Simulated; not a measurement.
Question: U, configuration [Rn] 5f3 6d0.5 7s1 7p1.5 (fractional occupations, a model configuration). Calculated with a radial shooting solver on a logarithmic mesh with Libxc functionals: Dirac Kohn-Sham, PBE, spin-unpolarised, spherical densities, finite nucleus; open shells fill j = l - 1/2 first; Fermi nuclear charge, rms radius 5.8571 fm.

Spin-orbit splittings of the eigenvalues, e(l+1/2) - e(l-1/2), with zeta = 2 splitting/(2l+1) and mean radii in bohr:

| shell | occ. | splitting (eV) | zeta (eV) | <r> j=l-1/2 | <r> j=l+1/2 |
|---|---|---|---|---|---|
| 2p | 6 | 3827 | 2551 | 0.04577 | 0.05599 |
| 3p | 6 | 881.6 | 587.7 | 0.1382 | 0.1566 |
| 3d | 10 | 178.9 | 71.58 | 0.1351 | 0.1405 |
| 4p | 6 | 229.8 | 153.2 | 0.3183 | 0.3548 |
| 4d | 10 | 42.29 | 16.91 | 0.3516 | 0.3626 |
| 4f | 14 | 11.01 | 3.147 | 0.3521 | 0.3575 |
| 5p | 6 | 54.28 | 36.18 | 0.6951 | 0.7742 |
| 5d | 10 | 8.046 | 3.218 | 0.8686 | 0.8968 |
| 5f | 3 | ? | ? | 1.463 | 1.513 |
| 6p | 6 | 8.891 | 5.927 | 1.649 | 1.884 |
| 6d | 0.5 | 0.5545 | 0.2218 | 2.992 | 3.176 |
| 7p | 1.5 | 0.6842 | 0.4561 | 5.072 | 5.856 |

Estimate the 5f splitting.

Answer: 0.8331 eV (zeta = 0.2380 eV).

Time and hardware: the run behind this took 0.29 s of wall time on one thread (processor not recorded).
